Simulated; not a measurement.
C4H3O, charge -1, singlet, geometry from GFN2-xTB (a gas-phase anion, which may not be bound at this level).

Input for the program:
Input:
```yaml
crystal:
  periodic: [false, false, false]
  atoms:
    - {symbol: O, position_ang: [-0.00434124, 0.04793050, 1.16904018]}
    - {symbol: C, position_ang: [0.01699507, 1.22054995, 0.39478422]}
    - {symbol: C, position_ang: [-0.01760528, -1.04457952, 0.36698234]}
    - {symbol: C, position_ang: [0.01553600, 0.75294446, -0.91996930]}
    - {symbol: C, position_ang: [-0.00610386, -0.66403323, -0.93846348]}
    - {symbol: H, position_ang: [-0.03459745, -2.01935969, 0.83917224]}
    - {symbol: H, position_ang: [0.02893664, 1.37399554, -1.81376634]}
    - {symbol: H, position_ang: [-0.01254091, -1.32736979, -1.79773000]}
basis:
  gaussian:
    orbitals: STO-3G
total_charge: -1
magnetization: {spin_polarized: false}
correlation: {method: ccsd_t}
```

**Question.** What is the computed MP2 correlation energy (CCSD(T)/STO-3G)?

**Answer.** -0.2641 Eh

**Question.** Predict the T1 diagnostic from CCSD(T)/STO-3G.

**Answer.** 0.016

**Question.** What is the computed total energy (CCSD(T)/STO-3G)?

**Answer.** -225.2801 Eh

A gas-phase anion may not be bound at this level; its values then depend on the basis.
